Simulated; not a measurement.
`C=C[SiH2][Si](O)(O)F` + H₂O → `C=C[SiH2]O` + `O[SiH](O)F`  (formal hydrolysis of the Si–Si bond)

Calculated with an electronic-structure code (gas phase, PBE0-D4/def2-TZVP geometries, no zero-point term in ΔE). CBS: MP2 limit from def2 TZ/QZ plus the TZ coupled-cluster correction, frozen cores. This one scheme is used for every species. Each species was taken in one conformer, which may not be the lowest.

```tsv
species	CCSD(T)/CBS(def2) energy (Eh)
`C=C[SiH2][Si](O)(O)F`	-908.77819
H₂O	-76.37941
`C=C[SiH2]O`	-443.99110
`O[SiH](O)F`	-541.20494
```

Task: Work out ΔE.

Result: ΔE = (-443.99110) + (-541.20494) − (-908.77819) − (-76.37941) = -0.03844 Eh = -24.1 kcal/mol.

Largest T1 diagnostic among the species: 0.013.

The D4 term adds +2.9 kcal/mol with B3LYP and +1.8 kcal/mol with PBE0; it sums over pairs of atoms, weighted by their polarisabilities, and B3LYP, whose exchange is more repulsive, gets the larger term. From PBE to PBE0 (25 % exact exchange), in def2-TZVPP and without D4, ΔE moves by −1.9 kcal/mol. In def2-TZVPP, CCSD(T) changes the Hartree–Fock value by +7.4 kcal/mol (the triples alone add +1.1 kcal/mol) and MP2 changes it by +5.8 kcal/mol.

B3LYP here is the variant with VWN-RPA as its local correlation; programs differ in this.

Wall-clock times of runs on species here (3 to 14 atoms): PBE0-D4/def2-TZVPP single point (4 runs), 0.2 to 5.5 s each on 2 threads, plus one NVIDIA H100 GPU for one of the runs; PBE0-D4/def2-TZVP vibrational analysis (3 runs), 0.8 s to 4 min each on 2 threads. The processor was AMD EPYC 7R13 (where recorded). Some hosts and some GPUs were shared with other jobs. The program was a development build.
